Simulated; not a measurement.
`[SiH3]C#C[O][GeH3]` and `NC#C[SiH3]` differ in one atom or group.

PBE0-D4/def2-TZVP geometries, multiplicity 1. Each molecule was computed in one conformer, which needn't be the lowest.

Scalar relativity is left out up to krypton.

```tsv
property	`[SiH3]C#C[O][GeH3]`
size of the dipole moment (PBE/def2-TZVPP) / D	3.80
HOMO energy (PBE/def2-TZVPP) / eV	-5.79
LUMO energy (ωB97M-V/def2-TZVPP) / eV	1.13
HOMO–LUMO gap (B3LYP/def2-TZVPP) / eV	5.79
HOMO–LUMO gap (PBE0/def2-TZVPP) / eV	6.26
LUMO energy (PBE0/def2-TZVPP) / eV	-0.73
```

(1) What does the change do to each property? (An estimate is asked.)

## Answers

(1) The program gave:
```
                                      property  `NC#C[SiH3]`  shift
size of the dipole moment (PBE/def2-TZVPP) / D          3.01  -0.79
             HOMO energy (PBE/def2-TZVPP) / eV         -5.44   0.35
         LUMO energy (ωB97M-V/def2-TZVPP) / eV          1.99   0.86
         HOMO–LUMO gap (B3LYP/def2-TZVPP) / eV          6.42   0.63
          HOMO–LUMO gap (PBE0/def2-TZVPP) / eV          6.85   0.59
            LUMO energy (PBE0/def2-TZVPP) / eV          0.22   0.95
```

With PBE0 the HOMO rises by 0.37 eV and the LUMO rises by 0.95 eV, so the gap widens by about 0.58 eV. PBE moves the HOMO by 0.35 eV and ωB97M-V by 0.38 eV. Dipoles are sizes alone; their direction can turn.

B3LYP here is the variant with VWN-RPA as its local correlation; programs differ in this.

Positive LUMOs are unbound, so they and the gaps depend on the basis.

Wall-clock times of runs on species here (9 to 11 atoms): PBE0-D4/def2-TZVPP single point (2 runs), 2.8 to 4.1 s each on 2 to 4 threads; B97M-V/def2-TZVPP single point, 9.5 s on 2 threads; wB97M-V/def2-TZVPP single point (2 runs), 12 to 15 s each on 2 to 4 threads; PBE0-D4/def2-TZVP relaxation (2 runs), 18 to 26 s each on 2 to 4 threads; PBE0-D4/def2-TZVP vibrational analysis, 2 min on 2 threads. The processor was Arm Neoverse V1. The hosts were shared, and the program was a development build.
